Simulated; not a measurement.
Harmonic vibrations of CH3ClOSiZn by finite differences.

```yaml
crystal:
  periodic: [false, false, false]
  atoms:
    - {symbol: Si, position_ang: [-0.673311, -0.174237, 0.697499]}
    - {symbol: C, position_ang: [0.646863, -0.702982, -0.591289]}
    - {symbol: Cl, position_ang: [2.321774, -0.526780, 0.098735]}
    - {symbol: O, position_ang: [0.492660, -1.139180, -1.674007]}
    - {symbol: Zn, position_ang: [0.227166, 2.714737, -1.594880]}
    - {symbol: H, position_ang: [-0.216026, 1.060217, 1.369512]}
    - {symbol: H, position_ang: [-1.956143, 0.014979, -0.016848]}
    - {symbol: H, position_ang: [-0.750785, -1.304151, 1.655578]}
basis:
  gaussian: {orbitals: def2-TZVP}
hamiltonian: {xc: pbe0, dispersion: d4}
phonons: {temperatures: {t_min: 298.15, t_max: 900, t_step: 200}}
```

```sh
$ dft run in.yaml --threads 4 --pin off --events-out ev --progress --plain --max-ram 10444MiB
```

Shortened log:

```
Functional definition: PBE0
mean field -71936.79818407 eV, -2643.6285727514 hartree, gradient 2.4e-5 eV, S^2 0.000000; 0 other end points of the search recorded, 0 dependent functions left out
mean field -71936.79806720 eV, -2643.6285684567 hartree, gradient 2.9e-6 eV, S^2 0.000000; 0 other end points of the search recorded, 0 dependent functions left out
mean field -71936.79812151 eV, -2643.6285704524 hartree, gradient 1.3e-6 eV, S^2 0.000000; 0 other end points of the search recorded, 0 dependent functions left out
mean field -71936.79807525 eV, -2643.6285687523 hartree, gradient 1.2e-6 eV, S^2 0.000000; 0 other end points of the search recorded, 0 dependent functions left out
mean field -71936.79810449 eV, -2643.6285698270 hartree, gradient 3.0e-6 eV, S^2 0.000000; 0 other end points of the search recorded, 0 dependent functions left out
mean field -71936.79812905 eV, -2643.6285707294 hartree, gradient 1.3e-6 eV, S^2 0.000000; 0 other end points of the search recorded, 0 dependent functions left out
mean field -71936.79806369 eV, -2643.6285683277 hartree, gradient 2.7e-6 eV, S^2 0.000000; 0 other end points of the search recorded, 0 dependent functions left out
mean field -71936.79811845 eV, -2643.6285703400 hartree, gradient 2.1e-6 eV, S^2 0.000000; 0 other end points of the search recorded, 0 dependent functions left out
mean field -71936.79810173 eV, -2643.6285697257 hartree, gradient 2.1e-6 eV, S^2 0.000000; 0 other end points of the search recorded, 0 dependent functions left out
mean field -71936.79809453 eV, -2643.6285694609 hartree, gradient 2.1e-6 eV, S^2 0.000000; 0 other end points of the search recorded, 0 dependent functions left out
mean field -71936.79813755 eV, -2643.6285710417 hartree, gradient 2.1e-6 eV, S^2 0.000000; 0 other end points of the search recorded, 0 dependent functions left out
mean field -71936.79793236 eV, -2643.6285635013 hartree, gradient 2.1e-6 eV, S^2 0.000000; 0 other end points of the search recorded, 0 dependent functions left out
mean field -71936.79793131 eV, -2643.6285634627 hartree, gradient 2.1e-6 eV, S^2 0.000000; 0 other end points of the search recorded, 0 dependent functions left out
mean field -71936.79819655 eV, -2643.6285732099 hartree, gradient 2.0e-6 eV, S^2 0.000000; 0 other end points of the search recorded, 0 dependent functions left out
mean field -71936.79809752 eV, -2643.6285695709 hartree, gradient 1.8e-6 eV, S^2 0.000000; 0 other end points of the search recorded, 0 dependent functions left out
mean field -71936.79815171 eV, -2643.6285715624 hartree, gradient 1.9e-6 eV, S^2 0.000000; 0 other end points of the search recorded, 0 dependent functions left out
mean field -71936.79820953 eV, -2643.6285736869 hartree, gradient 2.0e-6 eV, S^2 0.000000; 0 other end points of the search recorded, 0 dependent functions left out
mean field -71936.79818306 eV, -2643.6285727142 hartree, gradient 1.2e-6 eV, S^2 0.000000; 0 other end points of the search recorded, 0 dependent functions left out
mean field -71936.79815878 eV, -2643.6285718221 hartree, gradient 2.2e-6 eV, S^2 0.000000; 0 other end points of the search recorded, 0 dependent functions left out
mean field -71936.79815987 eV, -2643.6285718621 hartree, gradient 1.6e-6 eV, S^2 0.000000; 0 other end points of the search recorded, 0 dependent functions left out
mean field -71936.79815383 eV, -2643.6285716400 hartree, gradient 1.9e-6 eV, S^2 0.000000; 0 other end points of the search recorded, 0 dependent functions left out
mean field -71936.79810857 eV, -2643.6285699767 hartree, gradient 1.7e-6 eV, S^2 0.000000; 0 other end points of the search recorded, 0 dependent functions left out
mean field -71936.79817053 eV, -2643.6285722538 hartree, gradient 2.1e-6 eV, S^2 0.000000; 0 other end points of the search recorded, 0 dependent functions left out
mean field -71936.79791861 eV, -2643.6285629960 hartree, gradient 2.1e-6 eV, S^2 0.000000; 0 other end points of the search recorded, 0 dependent functions left out
mean field -71936.79795724 eV, -2643.6285644157 hartree, gradient 2.1e-6 eV, S^2 0.000000; 0 other end points of the search recorded, 0 dependent functions left out
mean field -71936.79817650 eV, -2643.6285724733 hartree, gradient 2.5e-6 eV, S^2 0.000000; 0 other end points of the search recorded, 0 dependent functions left out
mean field -71936.79819154 eV, -2643.6285730260 hartree, gradient 2.7e-6 eV, S^2 0.000000; 0 other end points of the search recorded, 0 dependent functions left out
mean field -71936.79828969 eV, -2643.6285766330 hartree, gradient 1.2e-6 eV, S^2 0.000000; 0 other end points of the search recorded, 0 dependent functions left out
mean field -71936.79807734 eV, -2643.6285688293 hartree, gradient 2.6e-6 eV, S^2 0.000000; 0 other end points of the search recorded, 0 dependent functions left out
mean field -71936.79813232 eV, -2643.6285708497 hartree, gradient 6.9e-6 eV, S^2 0.000000; 0 other end points of the search recorded, 0 dependent functions left out
mean field -71936.79823529 eV, -2643.6285746337 hartree, gradient 6.9e-6 eV, S^2 0.000000; 0 other end points of the search recorded, 0 dependent functions left out
mean field -71936.79816496 eV, -2643.6285720493 hartree, gradient 2.8e-6 eV, S^2 0.000000; 0 other end points of the search recorded, 0 dependent functions left out
mean field -71936.79818103 eV, -2643.6285726398 hartree, gradient 2.2e-6 eV, S^2 0.000000; 0 other end points of the search recorded, 0 dependent functions left out
mean field -71936.79813854 eV, -2643.6285710783 hartree, gradient 1.2e-6 eV, S^2 0.000000; 0 other end points of the search recorded, 0 dependent functions left out
mean field -71936.79814514 eV, -2643.6285713207 hartree, gradient 1.1e-6 eV, S^2 0.000000; 0 other end points of the search recorded, 0 dependent functions left out
mean field -71936.79818050 eV, -2643.6285726203 hartree, gradient 2.4e-6 eV, S^2 0.000000; 0 other end points of the search recorded, 0 dependent functions left out
mean field -71936.79815479 eV, -2643.6285716754 hartree, gradient 2.2e-6 eV, S^2 0.000000; 0 other end points of the search recorded, 0 dependent functions left out
mean field -71936.79812915 eV, -2643.6285707334 hartree, gradient 1.0e-6 eV, S^2 0.000000; 0 other end points of the search recorded, 0 dependent functions left out
mean field -71936.79814993 eV, -2643.6285714969 hartree, gradient 1.2e-6 eV, S^2 0.000000; 0 other end points of the search recorded, 0 dependent functions left out
mean field -71936.79817134 eV, -2643.6285722838 hartree, gradient 1.7e-6 eV, S^2 0.000000; 0 other end points of the search recorded, 0 dependent functions left out
mean field -71936.79818296 eV, -2643.6285727107 hartree, gradient 1.5e-6 eV, S^2 0.000000; 0 other end points of the search recorded, 0 dependent functions left out
mean field -71936.79817351 eV, -2643.6285723633 hartree, gradient 7.0e-7 eV, S^2 0.000000; 0 other end points of the search recorded, 0 dependent functions left out
mean field -71936.79815886 eV, -2643.6285718250 hartree, gradient 2.4e-6 eV, S^2 0.000000; 0 other end points of the search recorded, 0 dependent functions left out
mean field -71936.79817033 eV, -2643.6285722465 hartree, gradient 2.3e-6 eV, S^2 0.000000; 0 other end points of the search recorded, 0 dependent functions left out
mean field -71936.79818590 eV, -2643.6285728187 hartree, gradient 2.2e-6 eV, S^2 0.000000; 0 other end points of the search recorded, 0 dependent functions left out
mean field -71936.79814781 eV, -2643.6285714191 hartree, gradient 1.0e-6 eV, S^2 0.000000; 0 other end points of the search recorded, 0 dependent functions left out
mean field -71936.79814989 eV, -2643.6285714955 hartree, gradient 1.0e-6 eV, S^2 0.000000; 0 other end points of the search recorded, 0 dependent functions left out
mean field -71936.79816233 eV, -2643.6285719526 hartree, gradient 9.1e-7 eV, S^2 0.000000; 0 other end points of the search recorded, 0 dependent functions left out
mean field -71936.79815187 eV, -2643.6285715683 hartree, gradient 8.9e-7 eV, S^2 0.000000; 0 other end points of the search recorded, 0 dependent functions left out
Total energy: -71937.01710801 eV, -2643.6366180578 hartree
Atom 0 at    -0.673311    -0.174237     0.697499 Å, force    -0.000583     0.000328     0.000585 eV/Å
Atom 1 at     0.646863    -0.702982    -0.591289 Å, force     0.000952     0.000281     0.000022 eV/Å
Atom 2 at     2.321774    -0.526780     0.098735 Å, force    -0.000393     0.000034    -0.000399 eV/Å
Atom 3 at     0.492660    -1.139180    -1.674007 Å, force    -0.000096    -0.000372     0.000272 eV/Å
Atom 4 at     0.227166     2.714737    -1.594880 Å, force     0.000010    -0.000027     0.000114 eV/Å
Atom 5 at    -0.216026     1.060217     1.369512 Å, force    -0.000190    -0.000688    -0.000315 eV/Å
Atom 6 at    -1.956143     0.014979    -0.016848 Å, force     0.000355     0.000012     0.000292 eV/Å
Atom 7 at    -0.750785    -1.304151     1.655578 Å, force    -0.000055     0.000432    -0.000571 eV/Å
Dipole moment:    -0.334065     0.208190     0.293895 e Å
Vibrations: 21.27 36.88 49.50 127.82 182.64 369.83 392.50 445.52 619.42 669.09 803.73 907.57 925.70 930.38 1876.23 2242.87 2264.52 2280.07 cm⁻¹, zero-point energy 0.938903 eV
```

It took 75 s on 4 threads of an Intel Xeon 6975P-C on a shared host, with 0.68 GiB of host memory at the peak.
